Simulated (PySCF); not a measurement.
## ECD: SMILES C#C[C@@H]1[SiH2]N[SiH2][C@@H]1F, C₄H₈FNSi₂

Geometry:
| atom | x (Å) | y (Å) | z (Å) |
| --- | --- | --- | --- |
| C1 | 3.069 | 0.638 | 0.947 |
| C2 | 2.065 | 0.317 | 0.379 |
| C3 | 0.828 | -0.062 | -0.254 |
| Si4 | -0.333 | 1.405 | -0.672 |
| N5 | -1.762 | 0.422 | -0.810 |
| Si6 | -1.750 | -1.167 | -0.122 |
| C7 | 0.019 | -1.038 | 0.607 |
| F8 | -0.113 | -0.520 | 1.895 |
| H9 | 3.956 | 0.917 | 1.432 |
| H10 | 1.063 | -0.588 | -1.186 |
| H11 | -0.019 | 2.003 | -1.971 |
| H12 | -0.415 | 2.389 | 0.405 |
| H13 | -2.609 | 0.809 | -1.188 |
| H14 | -2.732 | -1.331 | 0.945 |
| H15 | -1.829 | -2.200 | -1.159 |
| H16 | 0.555 | -1.985 | 0.740 |

Level of theory: TDDFT BHandHLYP/aug-cc-pVDZ circular dichroism and optical rotation, one conformer, gas phase in PySCF 2.14.0. Geometry: GFN2-xTB.

The molecule is flexible and this is one conformer; a measurement averages over conformers.

(1) Assign R or S to each stereocentre.

(2) Which excitations and rotatory strengths does the calculation give?

Results:

(1) C3 S, C7 S.

(2) Rotatory strengths R in 10⁻⁴⁰ esu² cm², velocity form and length form (origin at the centre of mass); f in length form.
```tsv
state	E (eV)	λ (nm)	f	R (velocity)	R (length)	main
1	6.24	199	0.007	-3.2	-3.2	HOMO−1→LUMO 0.64, HOMO−1→LUMO+1 0.10
2	6.27	198	0.002	-5.0	-5.0	HOMO→LUMO+10 0.18, HOMO→LUMO+12 0.15
3	6.63	187	0.004	+0.6	+0.6	HOMO−2→LUMO+10 0.15, HOMO→LUMO+13 0.11
4	6.73	184	0.006	-10.4	-10.6	HOMO→LUMO+1 0.25, HOMO−2→LUMO+13 0.14
5	6.77	183	0.011	+4.1	+3.8	HOMO→LUMO+1 0.36
6	6.96	178	0.012	-14.4	-14.3	HOMO−1→LUMO+1 0.53, HOMO→LUMO 0.13
7	7.03	176	0.014	-17.0	-17.0	HOMO→LUMO 0.62, HOMO−1→LUMO 0.10
8	7.08	175	0.035	-10.9	-10.7	HOMO−2→LUMO+1 0.69
```

Among the states computed, the strongest CD band (largest |R|) is state 7. The largest dissymmetry factor in size, g = 4R/(D+G), with D and G the electric and magnetic dipole strengths, is -0.025 for state 2 (velocity form, f = 0.002), among bands with |R| over 0.5. The mirror image has the same energies and oscillator strengths and all R with the opposite sign.

Timing: the PySCF run behind this (16 atoms in its input) took 3.2 min of wall time on one thread of Arm Neoverse N1, with a peak memory of 1.1 GiB. The host was shared with other jobs, which can slow a run.
